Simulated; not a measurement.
Values are calculated unless marked as measured or tabulated.
All-electron atom: Rn3+ in [Hg] 6p3. Level of theory: Dirac Kohn-Sham, exchange-only PBE, spin-unpolarised, spherical densities, point nucleus; open shells fill j = l - 1/2 first (a radial shooting solver on a logarithmic mesh with Libxc functionals). Some entries of the table are withheld. Estimate them.

orbital  occ.  eigenvalue (hartree)  r(max) (bohr)  <r^2> (bohr^2)
1s1/2       2             -3619.315       0.009112       0.0003148
2s1/2       2             -659.2777        0.05362        0.004692
2p1/2       2             -634.1778        0.03889             (1)
2p3/2       4             -533.0484        0.04708             (2)
3s1/2       2             -162.4560         0.1510         0.03036
3p1/2       2             -151.1104         0.1403         0.02747
3p3/2       4             -128.2366         0.1568         0.03371
3d3/2       4             -109.8958         0.1212         0.02553
3d5/2       6             -105.1089         0.1257         0.02721
4s1/2       2             -39.52887         0.3379          0.1435
4p1/2       2             -34.53600         0.3347          0.1446
4p3/2       4             -28.78565         0.3674          0.1742
4d3/2       4             -20.72848         0.3569          0.1777
4d5/2       6             -19.65772         0.3666          0.1876
4f5/2       6              -9.13967         0.3186          0.1937
4f7/2       8              -8.88090         0.3230          0.1992
5s1/2       2              -8.44583         0.7205          0.6622
5p1/2       2              -6.63825         0.7489          0.7400
5p3/2       4              -5.43441         0.8227          0.9010
5d3/2       4              -2.84799         0.9202           1.268
5d5/2       6              -2.68438         0.9471           1.350
6s1/2       2              -1.80143          1.622           3.569
6p1/2       2              -1.34088          1.811             (3)
6p3/2       1              -1.16873          2.013             (4)

Answer. 
(1) 2p1/2 <r^2> (bohr^2): 0.003277
(2) 2p3/2 <r^2> (bohr^2): 0.004452
(3) 6p1/2 <r^2> (bohr^2): 4.641
(4) 6p3/2 <r^2> (bohr^2): 5.713

Time and hardware: the calculation behind this needed 0.18 s of wall time on one thread of Arm Neoverse V2. The host was shared with other jobs, which can slow a run.
